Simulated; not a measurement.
Nudged elastic band run: B9HN9

Input file:

```yaml
crystal:
  lattice:
    - [7.53, 0.0, 0.0]
    - [-3.765, 6.521171, 0.0]
    - [0.0, 0.0, 13.0]
  atoms:
    - { symbol: B, position: [-0.00079634, -0.000202, 0.07420493] }
    - { symbol: "N", position: [0.22182885, 0.11165846, 0.07542606] }
    - { symbol: B, position: [-0.00032708, 0.3338153, 0.09198169] }
    - { symbol: "N", position: [0.22471327, 0.44632649, 0.07579303], spin: 0.08 }
    - { symbol: B, position: [-0.00079243, 0.66736098, 0.07419426] }
    - { symbol: "N", position: [0.22182649, 0.7781061, 0.07542892] }
    - { symbol: B, position: [0.3330113, 0.00047503, 0.07537474] }
    - { symbol: "N", position: [0.55538004, 0.11166026, 0.07542828] }
    - { symbol: B, position: [0.33368991, 0.3342833, 0.07420342] }
    - { symbol: "N", position: [0.55530526, 0.44507263, 0.07202894] }
    - { symbol: B, position: [0.33369298, 0.6673477, 0.0742061] }
    - { symbol: "N", position: [0.55530971, 0.77817784, 0.07204029] }
    - { symbol: B, position: [0.66613994, -0.00020524, 0.07420747] }
    - { symbol: "N", position: [0.88716095, 0.10877517, 0.07579722], spin: 0.08 }
    - { symbol: B, position: [0.66612561, 0.33427929, 0.0741941] }
    - { symbol: "N", position: [0.88715047, 0.44633586, 0.07576682], spin: 0.08 }
    - { symbol: B, position: [0.66634425, 0.6671434, 0.07187076] }
    - { symbol: "N", position: [0.88841497, 0.77818226, 0.07202965] }
    - { symbol: H, position: [-0.00039003, 0.33390398, 0.19659292], spin: 0.22 }
magnetization:
  spin_polarized: true
basis:
  ecutwfc: 420.0
kpoints:
  mp_grid: { grid: [2, 2, 1] }
hamiltonian:
  xc: lda
scf:
  occupations: { method: gaussian, width: 0.02 }
  lower_state_search: "off"
neb:
  images: 7
  f_tol: 0.05
  initial_path: linear
  max_iterations: 12
  final_atoms:
    - { symbol: B, position: [-0.00052673, -0.00020524, 0.07420747] }
    - { symbol: "N", position: [0.22049428, 0.10877517, 0.07579722] }
    - { symbol: B, position: [-0.00054106, 0.33427929, 0.0741941] }
    - { symbol: "N", position: [0.2204838, 0.44633586, 0.07576682] }
    - { symbol: B, position: [-0.00032242, 0.6671434, 0.07187076] }
    - { symbol: "N", position: [0.2217483, 0.77818226, 0.07202965] }
    - { symbol: B, position: [0.33253699, -0.000202, 0.07420493] }
    - { symbol: "N", position: [0.55516218, 0.11165846, 0.07542606] }
    - { symbol: B, position: [0.33300625, 0.3338153, 0.09198169] }
    - { symbol: "N", position: [0.5580466, 0.44632649, 0.07579303] }
    - { symbol: B, position: [0.3325409, 0.66736098, 0.07419426] }
    - { symbol: "N", position: [0.55515982, 0.7781061, 0.07542892] }
    - { symbol: B, position: [0.66634463, 0.00047503, 0.07537474] }
    - { symbol: "N", position: [0.88871337, 0.11166026, 0.07542828] }
    - { symbol: B, position: [0.66702324, 0.3342833, 0.07420342] }
    - { symbol: "N", position: [0.88863859, 0.44507263, 0.07202894] }
    - { symbol: B, position: [0.66702631, 0.6673477, 0.0742061] }
    - { symbol: "N", position: [0.88864304, 0.77817784, 0.07204029] }
    - { symbol: H, position: [0.3329433, 0.33390398, 0.19659292] }
  order_check: false
```

Run as:

```bash
$ dft run input.yaml --threads 2 --pin off --max-ram 5120MiB --backend cpu --events-out ev --progress --plain --runs-dir out
```

Output, in part (warnings, iteration lines):

```
NEB end point (image 0): max|allowed force component| = 9.946e-3 eV/Å (the criterion of neb.relax_end_points is 1.000e-2)
NEB end point (image 8): max|allowed force component| = 9.935e-3 eV/Å (the criterion of neb.relax_end_points is 1.000e-2)
NEB iter   1: max|band force component| = 1.201e0 eV/Å  barrier→ = 0.6823 eV  barrier← = 0.6823 eV  Δτ_max = 0.1435 Å  (158 SCF iters)
NEB iter   2: max|band force component| = 6.324e-1 eV/Å  barrier→ = 0.3957 eV  barrier← = 0.3957 eV  Δτ_max = 0.1961 Å  (68 SCF iters)
NEB iter   3: max|band force component| = 3.306e-1 eV/Å  barrier→ = 0.3097 eV  barrier← = 0.3097 eV  CI = image 3  Δτ_max = 0.1991 Å  (61 SCF iters)
NEB iter   4: max|band force component| = 4.659e-1 eV/Å  barrier→ = 0.2824 eV  barrier← = 0.2824 eV  CI = image 6  Δτ_max = 0.1001 Å  (63 SCF iters)
NEB iter   5: max|band force component| = 3.694e-1 eV/Å  barrier→ = 0.2500 eV  barrier← = 0.2500 eV  CI = image 3  Δτ_max = 0.2000 Å  (60 SCF iters)
NEB iter   6: max|band force component| = 8.993e-1 eV/Å  barrier→ = 0.2777 eV  barrier← = 0.2777 eV  CI = image 6  Δτ_max = 0.0998 Å  (64 SCF iters)
NEB iter   7: max|band force component| = 5.808e-1 eV/Å  barrier→ = 0.2505 eV  barrier← = 0.2505 eV  CI = image 6  Δτ_max = 0.1704 Å  (56 SCF iters)
NEB iter   8: max|band force component| = 5.648e-1 eV/Å  barrier→ = 0.2376 eV  barrier← = 0.2376 eV  CI = image 4  Δτ_max = 0.2000 Å  (57 SCF iters)
[... lines left out ...]
NEB iter   9: max|band force component| = 1.980e0 eV/Å  barrier→ = 0.6934 eV  barrier← = 0.6934 eV  CI = image 7  Δτ_max = 0.1006 Å  (58 SCF iters)
NEB iter  10: max|band force component| = 1.722e0 eV/Å  barrier→ = 0.4796 eV  barrier← = 0.4796 eV  CI = image 7  Δτ_max = 0.2000 Å  (60 SCF iters)
NEB iter  11: max|band force component| = 1.262e0 eV/Å  barrier→ = 0.2361 eV  barrier← = 0.2361 eV  CI = image 4  Δτ_max = 0.1954 Å  (59 SCF iters)
Error: NEB band did not converge after 12 iterations: max|band force component| = 3.64e-1 eV/Å (threshold 5.0e-2); raise `neb.max_iterations` in a new run, which can start from the last band evaluated (`neb.initial_path`, with `crystal.atoms` and `neb.final_atoms` set to its first and last images), …
```

The run ended unconverged. The band didn't meet its force threshold, so its energies are provisional: the largest band force was still 0.36 eV/Å, and over the last iterations the top moved between 0.24 and 0.48 eV. Limits of this set-up: slab without dipole correction.

Final band:

```
image  path coordinate (Å)  energy (eV)
    0                 0.00        0.000
    1                 0.43        0.175
    2                 0.85        0.224
    3                 1.28        0.235
    4                 1.70        0.236
    5                 2.09        0.233
    6                 2.47        0.219
    7                 2.86        0.158
    8                 3.21        0.000
```

The run took 16 min on 2 threads of Arm Neoverse V2 (shared host), peak memory 2 GiB.
